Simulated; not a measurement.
Results of a calculation; reference values are marked as such.
The radium ion Ra3+, 85 electrons, occupied as [Hg] 6p4 7p1 (not the ground configuration). Level of theory: scalar-relativistic Kohn-Sham, r2SCAN, spin-polarised, spherical densities, finite nucleus; open shells are filled with parallel spins first (spin-orbit coupling, left out, can overturn this in heavy ions); meta-GGA in the generalised Kohn-Sham scheme; Fermi nuclear charge, rms radius 5.7211 fm (a radial shooting solver on a logarithmic mesh with Libxc functionals).

X-ray form factor f0, the Fourier transform of the density (f0(0) = 85):

sin(theta)/lambda (1/angstrom),f0 (electrons)
0.05,83.856
0.1,81.024
0.15,77.460
0.2,73.620
0.25,69.689
0.3,65.850
0.4,58.922
0.5,53.009
0.6,47.884
0.8,39.602
1,33.355
1.25,27.259
1.5,22.493
2,16.522

Timing: the run behind this took 0.29 s of wall time on one thread (processor not recorded).
